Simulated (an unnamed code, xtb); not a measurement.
One start, two levels: H8NSi3 (intended: SMILES [SiH2]N([SiH3])[SiH3]), positions of N2 and Si3 exchanged.

```xyz
12

Si    -1.0381    -0.9763     1.3031
N      1.4222    -0.5155    -0.4022
Si    -0.1898    -0.0670     0.0773
Si    -0.9074     1.3587    -0.6186
H     -1.0160    -2.3978     0.9686
H     -0.4991    -0.6921     2.6336
H      1.3777    -1.0350    -1.7680
H      1.8693    -1.5457     0.5318
H      2.2934     0.6558    -0.3204
H     -0.3137     2.5632    -0.0277
H     -2.3396     1.2883    -0.3170
H     -0.6590     1.3634    -2.0607
```
Charge 0, spin multiplicity 2.

With GFN2-xTB as run in xtb the first stationary point (minimum of the loosely bound pieces) lies 572.6 kcal/mol below the start; it ends as a complex of H5Si3 + H3N (closest contact H9···H12 2.7 Å); point group C1.

Question: What does PBE0/def2-TZVP, unrestricted in the unnamed code give from the same start?

Answer: A different structure: the first stationary point (minimum) lies 314.3 kcal/mol below the start; it ends as an isomer of the intended molecule (relative to the bonds of the intended structure, not of the start: lost Si1–N2, N2–Si4, Si3–H7, Si3–H8 …; formed Si1–Si3, N2–H7, N2–H8, N2–H9 …); point group C1.
Distances (Å): Si1–Si3 2.324, Si1–H5 1.497, Si1–H6 1.503, N2–Si3 2.027, N2–H7 1.016, N2–H8 1.016, N2–H9 1.018, Si3–Si4 2.372, Si4–H10 1.502, Si4–H11 1.490, Si4–H12 1.493; angles (°): Si3–Si1–H5 108.3, Si3–Si1–H6 114.4, H5–Si1–H6 105.4, Si3–N2–H7 110.9, Si3–N2–H8 109.8, Si3–N2–H9 111.2, H7–N2–H8 107.8, H7–N2–H9 108.8, H8–N2–H9 108.3, Si1–Si3–N2 95.0, Si1–Si3–Si4 94.6, N2–Si3–Si4 92.4, Si3–Si4–H10 110.5, Si3–Si4–H11 112.7 (the first ones only). GFN2-xTB: Which piece holds the spin is not read from the run.
GFN2-xTB: Distances between the pieces and their soft modes are only loosely converged.
GFN2-xTB: This xTB method has no spin polarisation; the multiplicity only sets the occupations.
PBE0: Another start of this set ends 40.7 kcal/mol lower at this level (the intended structure, SMILES [SiH2]N([SiH3])[SiH3]; C1).
PBE0: <S²> = 0.77. Bonds are judged by distance (1.2 times the sum of covalent radii, 1.32 for bridging hydrogen, 1.5 where pieces are held stiffly; atoms across a flat four-ring of two O, N, S or halogen bridges, and doubly bridged s-block atoms, are not joined).
